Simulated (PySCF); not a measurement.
Radial density of Ds⁷⁵⁺ (darmstadtium, charge +75)

UHF, [Ar] 3d10 4s2 4p5, 2P determinant. Computed with PySCF 2.14 in an uncontracted even-tempered set (17 s from 14 bohr⁻², ratio 2.5; 14 p from 19 bohr⁻², ratio 2.5; 7 d from 33 bohr⁻², ratio 2.5; 4 f from 89 bohr⁻², ratio 2.7; 4 g from 130 bohr⁻², ratio 2.7), with the spin-free X2C one-electron Hamiltonian (Gaussian nucleus).

| r (bohr) | 4πr²ρ (e/bohr) | 4πr²(ρα − ρβ) |
| --- | --- | --- |
| 0.0144 | 148.0 | 1.0603 |
| 0.0242 | 210.7 | 1.3843 |
| 0.0407 | 200.6 | 0.1511 |
| 0.0684 | 170.4 | 1.5427 |
| 0.115 | 172.8 | 0.8355 |
| 0.194 | 60.23 | 4.2035 |
| 0.326 | 16.97 | 2.6918 |
| 0.548 | 0.08999 | 0.0129 |

Densities and radii are taken from the X2C orbitals without a picture-change correction, which distorts them close to the nucleus.

Spin-orbit coupling, absent here, splits the open shell strongly.

Cost: the PySCF run behind this took 33 s (wall time) on one thread of Arm Neoverse N1. The host was shared with other jobs, which can slow a run. Work shared with other runs, such as the integrals, isn't counted.
